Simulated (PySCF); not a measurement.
## Telling isomers of C₄H₅F₃ apart by NMR

Averaged over atoms made equivalent by symmetry, fast rotation or ring inversion, non-relativistic Hamiltonian, single conformer, isolated molecule. B3LYP/pcJ-1 coupling constants (spin–dipole term left out of most H,H and C,H couplings); shieldings: GIAO PBE0/pcSseg-1; geometry from PBE0-D3(BJ)/def2-SVP; PySCF 2.14.0 with density-fitted response routines.

References, each an isolated molecule treated in the same way: TMS for ¹H (31.27 ppm) and ¹³C (184.41 ppm). Multiplet labels drop J under 1 Hz and among equivalent protons, and merge close values. Unscaled 3J(H,H) run several per cent high. One-bond C–F couplings are unscaled and too large by tens of Hz. Shifts are as computed. Against solution values, carbons near 30 ppm lie about +2 ppm off and those near 130 ppm about +5 ppm (rms about the fit 1.9 ppm; single classes can miss by 10 ppm). Of 1328 compounds with measured shifts, 309 miss one by over three times the rms of a fit or turn the order of signals round; such compounds aren't used in these exercises. Signals without a measured value on file couldn't be tested in this way; 1H shifts scatter by 0.2 ppm about their fit, and single ones miss by 0.5 ppm.

(1) Tabulate the signals of `C[C@]1(F)CC1(F)F`, `FC(F)(F)C1CC1` and their relative energies.

(2) What is the quickest way to tell C[C@]1(F)CC1(F)F from FC(F)(F)C1CC1?

Results:

(1) 
```tsv
SMILES	carbon types	δC	δH	E rel. (kcal/mol)
C[C@]1(F)CC1(F)F	2×C 1×CH2 1×CH3	112.7, 75.8, 23.5, 17.1	1.60 (dt, 3H), 1.49 (m, 1H), 1.01 (m, 1H)	21.1
FC(F)(F)C1CC1	1×C 1×CH 2×CH2	131.7, 15.0, 3.4	1.13 (m, 1H), 0.74 (m, 2H), 0.64 (m, 2H)	0.0
```

Energies are electronic energies at PBE0/pcSseg-1 on these geometries, without zero-point or thermal terms, each for the one conformer computed, which needn't be the lowest.

(2) Count the carbon signals: 4 against 3. The first has a methyl carbon (CH3) at 17.1 ppm, the second a three-membered-ring carbon (CH) at 15.0 ppm. Their most deshielded carbons lie at 112.7 and 131.7 ppm. In the proton spectra the most deshielded non-exchanging signals are 1.60 (dt, J = 18.9, 2.5 Hz, 3H) and 1.13 (m, 1H).

Wall time of the runs with 12 atoms in the input: PBE0/pcSseg-1 NMR shielding (2 runs), 9.5 to 14 s each; B3LYP/pcJ-1 indirect spin-spin coupling (2 runs), 33 to 41 s each. They ran on one thread (processor not recorded). Each time covers all that its run computed.
